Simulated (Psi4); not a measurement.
Intended: C$_{4}$H$_{5}$O$_{3}$, doublet, at a GFN2-xTB geometry, CCSD/STO-3G (Psi4).

The Psi4 input:
```
memory 2 GB

molecule {
0 2
C 
C  1 1.467133
C  2 1.572670 1 113.682690
O  3 1.406321 2 104.048895 1 -116.390659
C  4 1.347815 3 110.936254 2 -2.425384
O  5 1.184389 4 124.297926 3 -179.624010
O  5 1.339317 6 124.643737 4 -179.771187
H  1 1.071390 2 119.670432 7 -27.204592
H  1 1.070310 8 120.181051 2 -179.597307
H  2 1.097594 7 108.147022 5 -119.754156
H  3 1.093425 4 109.291099 5 -121.929503
H  3 1.092809 11 109.849110 4 120.081289
symmetry d2h
}

set basis sto-3g
set reference uhf

energy('ccsd')
print_variables()
```

What the program printed (banner, timings and long lists left out):

```
Molecule: geometry: Molecule is not complete, please use 'update_geometry'
                    once all variables are set.

Traceback (most recent call last):
  File "psi4", line 375, in <module>
  File "<string>", line 34, in <module>
  File "site-packages/psi4/driver/driver.py", line 446, in energy

RuntimeError:
Fatal Error: User specified point group (D2h) is not a subgroup of the highest detected point group (C1). If this is because the symmetry increased, try to start the calculation again from the last geometry, after checking any symmetry-dependent input, such as DOCC.
The most recent 5 function calls were:

psi::PsiException::PsiException(std::__cxx11::basic_string<char, std::char_traits<char>, std::allocator<char> >, char const*, int)
psi::Molecule::update_geometry()

Printing out the relevant lines from the Psithon --> Python processed input file:
    symmetry d2h
    """)
    core.IO.set_default_namespace("")
    core.set_global_option("BASIS", "sto-3g")
    core.set_global_option("REFERENCE", "uhf")
--> energy('ccsd')
    print_variables()

!----------------------------------------------------------------------------------!
!                                                                                  !
! Fatal Error: User specified point group (D2h) is not a subgroup of the highest   !
!     detected point group (C1). If this is because the symmetry increased, try to !
!     start the calculation again from the last geometry, after checking any       !
!     symmetry-dependent input, such as DOCC.                                      !
! The most recent 5 function calls were:                                           !
! psi::PsiException::PsiException(std::__cxx11::basic_string<char,                 !
!     std::char_traits<char>, std::allocator<char> >, char const*, int)            !
! psi::Molecule::update_geometry()                                                 !
!                                                                                  !
!----------------------------------------------------------------------------------!
```

**Question.** Find the mistake and give the fix.

**Answer.** A point group was forced that the molecule lacks. The program stops before any SCF cycle: `Fatal Error: User specified point group (D2h) is not a subgroup of the highest`. Mend: drop the line.
```diff
 H  3 1.092809 11 109.849110 4 120.081289
-symmetry d2h
 }
```
The mended run converges to -374.41144 Eh.
